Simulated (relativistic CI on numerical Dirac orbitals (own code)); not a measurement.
**Es⁷⁶⁺: sensitivity of the levels to the model**

Base calculation: Dirac-Coulomb-Breit CI, orbitals from a KLI potential per configuration, model QED, unscaled Slater integrals.

Configuration list (outside the closed core [Ne]): 3s²3p⁶3d⁵, 3s²3p⁵3d⁶, 3s²3p⁴3d⁷, 3s3p⁶3d⁶, 3p⁶3d⁷, 3s3p⁵3d⁷, 3s²3p⁶3d⁴4s, 3s²3p⁶3d⁴4p, 3s²3p⁴3d⁶4s, 3s²3p⁶3d⁴4d, 3s²3p⁵3d⁵4s, 3s²3p⁴3d⁶4p, 3s²3p⁶3d⁴4f, 3s²3p⁵3d⁵4p, 3s3p⁵3d⁶4s, 3s²3p⁶3d³4s², 3s3p⁵3d⁶4p, 3s²3p⁶3d³4s4p, 3s3p⁶3d⁵4s, 3s²3p⁵3d⁴4s². Levels of other configurations are missing.

The lowest level and the first level of each name with at least 55 % of one term (blank where a level has no safe partner in the second run):

| Level | Base (eV) | Shift (eV) |
| --- | --- | --- |
| 3s²3p⁶3d⁵ ²D5/2 | 0.00 | 0.00 |
| 3s²3p⁶3d⁵ ²D3/2 | 330.76 | +0.70 |
| 3s²3p⁶3d⁵ ⁴G9/2 | 553.32 | -2.16 |
| 3s²3p⁶3d⁵ ²I13/2 | 555.35 | -2.97 |
| 3s²3p⁶3d⁵ ⁴D1/2 | 563.91 | -1.18 |
| 3s²3p⁶3d⁵ ²G7/2 | 575.56 | -1.37 |
| 3s²3p⁶3d⁵ ⁴F5/2 | 580.70 | -0.71 |
| 3s²3p⁶3d⁵ ²P3/2 | 626.40 | +0.20 |
| 3s²3p⁵3d⁶ ⁴H°13/2 | 1008.30 | -3.60 |
| 3s²3p⁵3d⁶ ⁴I°15/2 | 1018.59 | -3.81 |

At this charge energies of transitions that change n are usually good to better than 1 %, and those within a shell (Δn = 0) to a few per cent.

Problem. One thing was changed in a second run, which moved the levels as shown. Which?
A. configuration mixing switched off
B. one mean potential for all configurations
C. Breit term removed
D. QED terms removed

Solution. A. Configuration mixing switched off. Without mixing, levels that were pushed by configurations of the same parity and J return to their single-configuration places.

LS names give the leading component of a level, which can be under half, so a name can repeat, a term be missing and a line seem to break the LS rules.

Time and hardware: of two timed runs behind this, the shorter took 18 s of wall time and the longer 19 s, on one thread (processor not recorded).
